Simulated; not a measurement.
Reaction (redistribution): `C[BH][Ga]([NH2])[OH]` + `C[Si](F)(F)F` → `CB[Si](F)(F)F` + `[CH3][Ga]([NH2])[OH]`

Gas-phase electronic energies from the program, PBE0-D4/def2-TZVP geometries. CCSD(T)/CBS is the MP2 limit (def2-TZVPP, def2-QZVPP) plus CCSD(T) − MP2 in def2-TZVPP, frozen cores. Functionals use def2-TZVPP. For Ga outer-core shells are correlated without core-valence functions, which leaves a few kJ/mol of doubt a bond. Scalar relativity is left out up to krypton. Each species was taken in one conformer, which may not be the lowest.

Task: Is it downhill or uphill in electronic energy at CCSD(T)/CBS, and by how much? (Estimate.)

Result: the program gave: Uphill: ΔE = +6.8 kcal/mol.

Task: What do these levels give: LDA (SPW92), PBE-D4, CAM-B3LYP-D4, PBE, r2SCANh, RPA@PBE/def2-TZVPP, HF/def2-TZVPP, MP2/def2-TZVPP, MP2/def2-QZVPP, SCS-MP2/def2-QZVPP, MP2/CBS(def2), CCSD/CBS(def2)? (Estimate.)

Result: Computed: LDA (SPW92) 6.7, PBE-D4 6.1, CAM-B3LYP-D4 6.5, PBE 6.1, r2SCANh 7.3, RPA@PBE/def2-TZVPP 6.5, HF/def2-TZVPP 7.0, MP2/def2-TZVPP 6.6, MP2/def2-QZVPP 6.7, SCS-MP2/def2-QZVPP 6.5, MP2/CBS(def2) 6.8, CCSD/CBS(def2) 6.9 kcal/mol.

Largest T1 diagnostic among the species: 0.013.

At CCSD(T), def2-SVP lies −1.8 kcal/mol from the extrapolated value and def2-TZVPP −0.2 kcal/mol. Leaving LDA and LC-ωPBE aside and taking each functional with its dispersion term where it has one, the values, not all of them listed here, spread over 1.7 kcal/mol, from PBE-D4 to B97M-V. From BLYP to BHLYP (50 % exact exchange), in def2-TZVPP and without D4, ΔE moves by +0.7 kcal/mol.

Wall-clock times of runs on species here (8 to 12 atoms): PBE-D4/def2-TZVPP single point (4 runs), 1.5 to 4.1 s each on 2 to 4 threads; PBE0-D4/def2-TZVP vibrational analysis (4 runs), 43 s to 2.2 min each on 2 to 4 threads, plus one NVIDIA H100 GPU for one of the runs. They ran on AMD EPYC 7R13 or Intel Xeon Platinum 8581C (where recorded). Some hosts and some GPUs were shared, and the program was a development build.
